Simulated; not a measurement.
The numbers below are computed, except where a source is named.
Species: neutral roentgenium. Configuration: [Rn] 5f14 6d10 7s1 (a chosen configuration; the ground configuration is not known). Code: a radial shooting solver on a logarithmic mesh with Libxc functionals. Model: scalar-relativistic Kohn-Sham, LDA (Slater exchange, VWN5 correlation), spin-unpolarised, spherical densities, point nucleus; hard spherical wall at 10 bohr.

Unscreened Slater integrals over Kohn-Sham orbitals (eV). Empty in this configuration: 7p.

integral     value
F0(6d,6d)   13.306
F2(6d,6d)   6.8839
F4(6d,6d)   4.5450
F0(6d,7s)   10.872
G2(6d,7s)   3.9669
F0(6d,6p)   15.724
F2(6d,6p)   7.4189
G1(6d,6p)   8.1518
G3(6d,6p)   5.1097
F0(6d,5f)   17.027
F2(6d,5f)   4.7929
F4(6d,5f)   2.3371
G1(6d,5f)   1.5867
G3(6d,5f)   1.4225
G5(6d,5f)   1.1469
F0(6d,7p)   7.1684
F2(6d,7p)   2.1905
G1(6d,7p)   1.2309
G3(6d,7p)  0.87612
F0(7s,7s)   9.6462
F0(7s,6p)   11.881
G1(7s,6p)   1.2977
F0(7s,5f)   12.419
G3(7s,5f)  0.47390
F0(7s,7p)   6.8735
G1(7s,7p)   3.0149
F0(6p,6p)   20.434
F2(6p,6p)   11.179
F0(6p,5f)   23.990
F2(6p,5f)   9.6952
G2(6p,5f)   4.6808
G4(6p,5f)   3.7314
F0(6p,7p)   7.4033
F2(6p,7p)   1.2893
G0(6p,7p)  0.17044
G2(6p,7p)  0.23267
F0(5f,5f)   33.614
F2(5f,5f)   17.127
F4(5f,5f)   11.422
F6(5f,5f)   8.4901
F0(5f,7p)   7.5426
F2(5f,7p)  0.70088
G2(5f,7p)  0.13666
G4(5f,7p)  0.12314
F0(7p,7p)   5.7663
F2(7p,7p)   3.0774

The calculation behind this took 0.28 s on one thread (processor not recorded).
